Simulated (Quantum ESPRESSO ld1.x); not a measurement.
Sr4+, configuration [Ar] 3d10 4s2 4p4.

Method: scalar-relativistic Kohn-Sham, LDA (Slater exchange, Perdew-Zunger correlation), spin-polarised, spherical densities, point nucleus; open shells are filled with parallel spins first; computed with ld1.x of Quantum ESPRESSO 7.5.

Energy parts (hartree):
| part | energy |
|---|---|
| total | -3171.5094 |
| kinetic | 3251.5044 |
| electron-nucleus | -7583.4399 |
| Hartree | 1260.2339 |
| exchange-correlation | -99.8079 |

Orbitals (lengths in bohr, moments of r in powers of bohr):
orbital  occ.  eigenvalue (hartree)     <r^2>       <r^4>
1s up       1              -586.601  0.002071  0.00001107
1s down     1              -586.591  0.002071  0.00001107
2s up       1              -80.9842   0.03516    0.002131
2s down     1              -80.9774   0.03516    0.002131
2p up       3              -72.2237   0.02769    0.001531
2p down     3              -72.2143   0.02769    0.001531
3s up       1              -13.9879    0.2788      0.1220
3s down     1              -13.9754    0.2785      0.1216
3p up       3              -11.1598    0.2904      0.1402
3p down     3              -11.1458    0.2899      0.1395
3d up       5              -6.47253    0.3012      0.1840
3d down     5              -6.45677    0.2997      0.1814
4s up       1              -3.13190     1.896       5.341
4s down     1              -3.05585     1.903       5.413
4p up       3              -2.41452     2.347       8.380
4p down     1              -2.34038     2.376       8.655

The highest occupied level is 4p down at -63.685 eV. The density falls to 0.001 e/bohr^3 at r = 2.99 bohr.

Cost: the run behind this took 0.73 s of wall time on one thread (processor not recorded).
